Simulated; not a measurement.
Reactions of CH7AlGeSi (`[SiH3][GeH]1[CH2][AlH]1`).

Computed with an electronic-structure code on PBE0-D4/def2-TZVP structures; ΔE is electronic, products minus reactants. CCSD(T)/CBS is the MP2 limit (def2-TZVPP, def2-QZVPP) plus CCSD(T) − MP2 in def2-TZVPP, frozen cores. This one scheme is used for every species, atoms too. Functionals use def2-TZVPP. Open shells (•) are unrestricted, without spin–orbit coupling. Spin–orbit coupling would lower the free atoms: a little for Al, C, Si; clearly for Ge. For Ge outer-core shells are correlated without core-valence functions, so the limit isn't a true one: a few kJ/mol of doubt a bond, and 10 to 20 or more in all where bonds break to atoms. Scalar relativity is left out up to krypton. Close contacts that the SMILES don't draw, and that count in the energies: H···Al 1.92 Å in `[SiH3][CH]1[AlH][GeH2]1`.

```json
{"reaction": "`[SiH3][GeH]1[CH2][AlH]1` → Al• + C• + Ge• + 7 H• + Si•", "ωB97M-V (kcal/mol)": "764.4", "r2SCAN-D4 (kcal/mol)": "771.3", "CCSD(T)/CBS(def2) (kcal/mol)": "769.8"}
{"reaction": "`[SiH3][GeH]1[CH2][AlH]1` → `[SiH3][CH]1[AlH][GeH2]1`", "ωB97M-V (kcal/mol)": "-4.6", "r2SCAN-D4 (kcal/mol)": "-4.3", "CCSD(T)/CBS(def2) (kcal/mol)": "-4.0"}
{"reaction": "`[SiH3][GeH]1[CH2][AlH]1` → `[CH2]1[AlH][GeH2][SiH2]1`", "ωB97M-V (kcal/mol)": "-28.1", "r2SCAN-D4 (kcal/mol)": "-27.1", "CCSD(T)/CBS(def2) (kcal/mol)": "-26.9"}
{"reaction": "`[SiH3][GeH]1[CH2][AlH]1` → `[GeH3][Al]1[CH2][SiH2]1`", "ωB97M-V (kcal/mol)": "1.9", "r2SCAN-D4 (kcal/mol)": "0.7", "CCSD(T)/CBS(def2) (kcal/mol)": "2.6"}
{"reaction": "`[SiH3][GeH]1[CH2][AlH]1` → `C[SiH]1[AlH][GeH2]1`", "ωB97M-V (kcal/mol)": "-7.0", "r2SCAN-D4 (kcal/mol)": "-9.3", "CCSD(T)/CBS(def2) (kcal/mol)": "-7.2"}
```

Largest T1 diagnostic: 0.018, for Al•.

Wall times of runs on species here (11 atoms): PBE0-D4/def2-TZVPP single point (5 runs), 3.5 to 6.5 s each; r2SCAN-D4/def2-TZVPP single point (5 runs), 5 to 7.5 s each; wB97M-V/def2-TZVPP single point (5 runs), 12 to 20 s each; MP2/def2-QZVPP single point (5 runs), 23 to 37 s each; CCSD(T)/def2-TZVPP single point (5 runs), 56 s to 3.6 min each; PBE0-D4/def2-TZVP vibrational analysis, 3.4 min. They ran on 4 threads of Arm Neoverse V1 or Intel Xeon 6975P-C. The hosts were shared with other jobs. The program was a development build.
